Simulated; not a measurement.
Zero-point energy: PBE against PBE0 for 22 period-3 main-group species (kcal/mol; each level at its own relaxed geometries; where no basis is named, def2-TZVP; DFT functionals carry a dispersion term only where D3 is named).

```tsv
species	quantity	PBE
Si(CH3)(OH)3, singlet	harmonic zero-point energy	48.55
Cl2H4O2Si2 (SMILES O[SiH](O)[SiH](Cl)Cl), singlet	harmonic zero-point energy	30.59
C3H8Si2, C1C[Si][SiH2]C1 (C1), singlet	harmonic zero-point energy	60.26
C2H10Si2 (SMILES C[SiH2]C[SiH3]), singlet	harmonic zero-point energy	64.32
C3H2Si, C1=C2[SiH]=C12 (Cs), singlet	harmonic zero-point energy	18.78
C2H6OSi2 (SMILES C1=C[SiH2][SiH2]O1), singlet	harmonic zero-point energy	43.37
AlCl(CH3)2, singlet	harmonic zero-point energy	44.20
CH2Cl2Si, C=[Si](Cl)Cl (C2v), singlet	harmonic zero-point energy	17.17
H8O2Si3 (SMILES O[SiH2][SiH2][SiH2]O), singlet	harmonic zero-point energy	48.90
C3H8Si (SMILES C/C=C\[SiH3]), singlet	harmonic zero-point energy	57.81
CH4Cl2Si (SMILES C[SiH](Cl)Cl), singlet	harmonic zero-point energy	29.89
C4H12Si (SMILES CC[SiH](C)C), singlet	harmonic zero-point energy	89.97
H6O2Si2 (SMILES O[SiH2][SiH2]O), singlet	harmonic zero-point energy	37.57
C2H11NSi2 (SMILES C[SiH2][SiH2]CN), singlet	harmonic zero-point energy	76.39
H4O2Si3, bonds 4 H–Si, 4 O–Si, 1 Si–Si (C2v), singlet	harmonic zero-point energy	26.81
C5H10Si (SMILES C#C[Si](C)(C)C), singlet	harmonic zero-point energy	79.18
CH7FSi2 (SMILES FC[SiH2][SiH3]), singlet	harmonic zero-point energy	43.28
CH6Si3, C1[Si][SiH2][SiH2]1 (C1), singlet	harmonic zero-point energy	36.16
[C3H11OSi]+ (SMILES C[Si](C)(C)[OH2+]), singlet	harmonic zero-point energy	83.04
C2H7NSi (SMILES C=C[SiH2]N), singlet	harmonic zero-point energy	52.00
[C2H7OSi]+, singlet	harmonic zero-point energy	53.31
F3H5Si3 (SMILES F[SiH2][Si](F)(F)[SiH3]), singlet	harmonic zero-point energy	31.15
```

### Question
Predict the sign and size of the difference between PBE and PBE0 for these rows.

### Answer
Over these rows PBE lies above PBE0 in 0 and below it in 22. Mean signed difference -1.60 kcal/mol (median -1.59), mean absolute 1.60 kcal/mol. Range: -2.61 (C4H12Si (SMILES CC[SiH](C)C), singlet) to -0.62 (CH2Cl2Si, C=[Si](Cl)Cl (C2v), singlet); the mean absolute value is 3.2 % of the mean PBE0 value.

| species | quantity | PBE | PBE0 | PBE − PBE0 |
|---|---|---|---|---|
| Si(CH3)(OH)3, singlet | harmonic zero-point energy | 48.55 | 50.20 | -1.65 |
| Cl2H4O2Si2 (SMILES O[SiH](O)[SiH](Cl)Cl), singlet | harmonic zero-point energy | 30.59 | 31.77 | -1.17 |
| C3H8Si2, C1C[Si][SiH2]C1 (C1), singlet | harmonic zero-point energy | 60.26 | 62.32 | -2.05 |
| C2H10Si2 (SMILES C[SiH2]C[SiH3]), singlet | harmonic zero-point energy | 64.32 | 66.20 | -1.89 |
| C3H2Si, C1=C2[SiH]=C12 (Cs), singlet | harmonic zero-point energy | 18.78 | 19.63 | -0.84 |
| C2H6OSi2 (SMILES C1=C[SiH2][SiH2]O1), singlet | harmonic zero-point energy | 43.37 | 44.98 | -1.61 |
| AlCl(CH3)2, singlet | harmonic zero-point energy | 44.20 | 45.42 | -1.21 |
| CH2Cl2Si, C=[Si](Cl)Cl (C2v), singlet | harmonic zero-point energy | 17.17 | 17.79 | -0.62 |
| H8O2Si3 (SMILES O[SiH2][SiH2][SiH2]O), singlet | harmonic zero-point energy | 48.90 | 50.68 | -1.78 |
| C3H8Si (SMILES C/C=C\[SiH3]), singlet | harmonic zero-point energy | 57.81 | 59.67 | -1.86 |
| CH4Cl2Si (SMILES C[SiH](Cl)Cl), singlet | harmonic zero-point energy | 29.89 | 30.80 | -0.91 |
| C4H12Si (SMILES CC[SiH](C)C), singlet | harmonic zero-point energy | 89.97 | 92.58 | -2.61 |
| H6O2Si2 (SMILES O[SiH2][SiH2]O), singlet | harmonic zero-point energy | 37.57 | 38.96 | -1.39 |
| C2H11NSi2 (SMILES C[SiH2][SiH2]CN), singlet | harmonic zero-point energy | 76.39 | 78.86 | -2.46 |
| H4O2Si3, bonds 4 H–Si, 4 O–Si, 1 Si–Si (C2v), singlet | harmonic zero-point energy | 26.81 | 27.89 | -1.08 |
| C5H10Si (SMILES C#C[Si](C)(C)C), singlet | harmonic zero-point energy | 79.18 | 81.54 | -2.36 |
| CH7FSi2 (SMILES FC[SiH2][SiH3]), singlet | harmonic zero-point energy | 43.28 | 44.77 | -1.49 |
| CH6Si3, C1[Si][SiH2][SiH2]1 (C1), singlet | harmonic zero-point energy | 36.16 | 37.51 | -1.35 |
| [C3H11OSi]+ (SMILES C[Si](C)(C)[OH2+]), singlet | harmonic zero-point energy | 83.04 | 85.44 | -2.41 |
| C2H7NSi (SMILES C=C[SiH2]N), singlet | harmonic zero-point energy | 52.00 | 53.65 | -1.65 |
| [C2H7OSi]+, singlet | harmonic zero-point energy | 53.31 | 54.88 | -1.57 |
| F3H5Si3 (SMILES F[SiH2][Si](F)(F)[SiH3]), singlet | harmonic zero-point energy | 31.15 | 32.30 | -1.15 |

PBE0 is itself an approximate functional, so these are differences between two approximations. How the rows were picked: each rests on the lowest structure that PBE0 found for a species, here main-group singlets alone, and only if it has the bonds drawn (isomer and cluster sets apart). 305 such values of this class stand on points that pass the checks (modes over 15 cm⁻¹, clear bonding, no singlet with degenerate open orbitals and, where defined, T1 under 0.022 for singlets or 0.03 for open shells and <S²> within 0.1 of the pure value); species with a large T1 in CCSD(T) are not taken. For 292 of them PBE reaches like points (same bonds, angles within 12°, torsions within 30°, angle sums at three-coordinate atoms within 8°) that pass too; the other 13 are left out, so the spread may be understated. These 22, one a species, are a random draw from those not tabulated elsewhere. Differences are taken before rounding.
